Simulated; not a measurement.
C₅H₁₃NiP⁺, that is Ni(methallyl)Me(PH3) with one electron fewer. The state is a doublet with charge 1. Geometry PBE0-D4/def2-SVP, that of the neutral singlet; atoms count from 1.

```xyz
20

Ni    0.199    0.515    0.037
C    -1.203   -0.378    1.215
C    -0.193   -1.277    0.809
C    -0.507   -2.412   -0.126
C     1.146   -0.897    1.055
H    -1.085    0.187    2.148
H    -2.241   -0.585    0.932
H    -0.635   -3.341    0.453
H    -1.439   -2.236   -0.682
H     0.307   -2.578   -0.846
H     1.403   -0.355    1.974
H     1.960   -1.486    0.625
C     1.780    1.199   -0.836
H     1.936    2.269   -0.599
H     1.656    1.136   -1.934
H     2.713    0.672   -0.582
P    -1.112    2.015   -0.734
H    -1.755    2.888    0.187
H    -2.282    1.652   -1.458
H    -0.650    3.012   -1.638
```

Estimate the Mulliken populations from the PBE0/def2-TZVP orbitals of the program.


```json
{"atom": "Ni1", "charge (e)": "0.16", "spin (α − β)": "1.11", "d electrons": "8.49"}
{"atom": "C2", "charge (e)": "-0.25", "spin (α − β)": "-0.04", "d electrons": "–"}
{"atom": "C3", "charge (e)": "0.15", "spin (α − β)": "0.00", "d electrons": "–"}
{"atom": "C4", "charge (e)": "-0.46", "spin (α − β)": "0.00", "d electrons": "–"}
{"atom": "C5", "charge (e)": "-0.24", "spin (α − β)": "-0.04", "d electrons": "–"}
{"atom": "H6", "charge (e)": "0.19", "spin (α − β)": "0.00", "d electrons": "–"}
{"atom": "H7", "charge (e)": "0.19", "spin (α − β)": "0.00", "d electrons": "–"}
{"atom": "H8", "charge (e)": "0.19", "spin (α − β)": "0.00", "d electrons": "–"}
{"atom": "H9", "charge (e)": "0.15", "spin (α − β)": "0.00", "d electrons": "–"}
{"atom": "H10", "charge (e)": "0.16", "spin (α − β)": "0.00", "d electrons": "–"}
{"atom": "H11", "charge (e)": "0.18", "spin (α − β)": "0.00", "d electrons": "–"}
{"atom": "H12", "charge (e)": "0.19", "spin (α − β)": "0.00", "d electrons": "–"}
{"atom": "C13", "charge (e)": "-0.53", "spin (α − β)": "-0.02", "d electrons": "–"}
{"atom": "H14", "charge (e)": "0.16", "spin (α − β)": "0.00", "d electrons": "–"}
{"atom": "H15", "charge (e)": "0.17", "spin (α − β)": "0.00", "d electrons": "–"}
{"atom": "H16", "charge (e)": "0.16", "spin (α − β)": "0.00", "d electrons": "–"}
{"atom": "P17", "charge (e)": "-0.07", "spin (α − β)": "-0.01", "d electrons": "–"}
{"atom": "H18", "charge (e)": "0.16", "spin (α − β)": "0.00", "d electrons": "–"}
{"atom": "H19", "charge (e)": "0.16", "spin (α − β)": "0.00", "d electrons": "–"}
{"atom": "H20", "charge (e)": "0.16", "spin (α − β)": "0.00", "d electrons": "–"}
```
Mulliken values depend strongly on the basis.

Where does the spin sit?

Summed by element: Ni 1.11, C -0.10, H 0.00, P -0.01, of 1 unpaired in all. Largest on single atoms: Ni1 1.11, C5 -0.04, C2 -0.04.

And the Mayer bond orders between heavy atoms (over 0.3)?

Ni1–C2 0.50 (2.04 Å); Ni1–C3 0.31 (1.99 Å); Ni1–C5 0.59 (1.98 Å); Ni1–C13 0.80 (1.93 Å); Ni1–P17 0.83 (2.14 Å); C2–C3 1.25 (1.41 Å); C3–C4 1.01 (1.50 Å); C3–C5 1.22 (1.41 Å).
